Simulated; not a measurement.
Reactions of BFH4O2Si (`BO[SiH](O)F`).

Program: an electronic-structure code. Geometries: PBE0-D4/def2-TZVP. ΔE: electronic, gas phase. CCSD(T)/CBS is the MP2 limit (def2-TZVPP, def2-QZVPP) plus CCSD(T) − MP2 in def2-TZVPP, frozen cores. This one scheme is used for every species, atoms too. DFT in def2-TZVPP. No spin–orbit coupling; open shells (•) take unrestricted orbitals. Spin–orbit coupling would lower the free atoms: a little for B, F, O, Si. One conformer a species, not always the lowest.

```csv
reaction,CCSD(T)/CBS(def2) (kJ/mol)
`BO[SiH](O)F` + `C[SiH](N)O` → `C[Si@H](O)N[Si@@H](O)F` + `BO`,?
`BO[SiH](O)F` + ethylene → `BO[SiH](F)C=C` + H₂O,105
`BO[SiH](O)F` + SiH₄ → `BO[SiH](O)[SiH3]` + H–F,168
`BO[SiH](O)F` + `NCS` → `BSCN` + `O[SiH](O)F`,23
`BO[SiH](O)F` → `OB(O)[SiH2]F`,118
`BO[SiH](O)F` + `O[SiH](O)S` → `O[SiH](O)S[SiH](O)F` + `BO`,27
`BO[SiH](O)F` + `NBS` → `O[SiH](F)NBS` + `BO`,?
`BO[SiH](O)F` → B• + F• + 4 H• + 2 O• + Si•,3666
`BO[SiH](O)F` + `OC[SiH](F)F` → `BOC[SiH](F)F` + `O[SiH](O)F`,-20
`BO[SiH](O)F` + H₂S → `O[SiH](F)S` + `BO`,?
```

(1) Fill in the missing values. (Estimate.)

Largest T1 diagnostic: 0.014, for B•.

Results:

(1) The program gave: `BO[SiH](O)F` + `C[SiH](N)O` → `C[Si@H](O)N[Si@@H](O)F` + `BO`: +17.0 kJ/mol; `BO[SiH](O)F` + `NBS` → `O[SiH](F)NBS` + `BO`: +39.4 kJ/mol; `BO[SiH](O)F` + H₂S → `O[SiH](F)S` + `BO`: +43.7 kJ/mol.

Wall-clock times of runs on species here (2 to 15 atoms): PBE0-D4/def2-TZVPP single point (22 runs), 0.15 to 6 s each on 2 to 4 threads, plus one NVIDIA H100 GPU for 2 of the runs; PBE0-D4/def2-TZVP vibrational analysis (16 runs), 0.8 s to 3.1 min each on 2 to 4 threads. They ran on various AMD EPYC, Arm Neoverse and Intel Xeon processors (where recorded). Some hosts and some GPUs were shared with other jobs. The program was a development build.
